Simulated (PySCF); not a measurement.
# Curvature of the energy in the electron number along group 16, charge +2

Calculated with PySCF 2.14, in aug-cc-pVTZ, non-relativistic, aug-cc-pVTZ-DK, spin-free X2C, aug-cc-pVTZ-PP with ECP10MDF, ECP, aug-cc-pVTZ-PP with ECP28MDF, ECP, aug-cc-pVTZ-PP with ECP60MDF, ECP: one orbital is emptied in steps, and each cell gives the departure of E from the straight line at half an electron, in eV (from a cubic fit). The exact functional gives zero.

| species | orbital | LDA | PBE | r2SCAN | PBE0 | BHandHLYP | LC-wPBE | wB97X | UHF |
| --- | --- | --- | --- | --- | --- | --- | --- | --- | --- |
| O²⁺ | 2p alpha | -2.62 | -2.55 | -2.32 | -1.84 | -1.14 | -1.19 | -1.18 | 0.28 |
| S²⁺ | 3p alpha | -1.51 | -1.46 | -1.36 | -1.06 | -0.69 | -0.32 | -0.41 | 0.14 |
| Se²⁺ | 4p alpha | -1.36 | -1.31 | -1.22 | -0.95 | -0.63 | -0.23 | -0.33 | 0.11 |
| Te²⁺ | 5p alpha | -1.17 | -1.13 | -1.04 | -0.82 | -0.55 | -0.13 | -0.23 | 0.09 |
| Po²⁺ | 6p alpha | -1.11 | -1.08 | -0.99 | -0.78 | -0.53 | -0.11 | -0.20 | 0.08 |

Question: How does the mean departure depend on the functional?

Answer: LDA -1.55 eV; PBE -1.50 eV; r2SCAN -1.39 eV; PBE0 -1.09 eV; BHandHLYP -0.71 eV; LC-wPBE -0.40 eV; wB97X -0.47 eV; UHF 0.14 eV. Semilocal functionals are convex (delocalisation error), Hartree-Fock is concave or straight, and exact exchange removes curvature roughly in proportion to its share, so among the functionals the range-separated hybrids usually come closest to zero.

No spin-orbit coupling is included.

Timing: 40 timed runs behind this needed 0.34 to 15 s of wall time each (median 2.9 s), on one thread of Arm Neoverse V1 or Arm Neoverse V2. The hosts were shared with other jobs, which can slow a run.
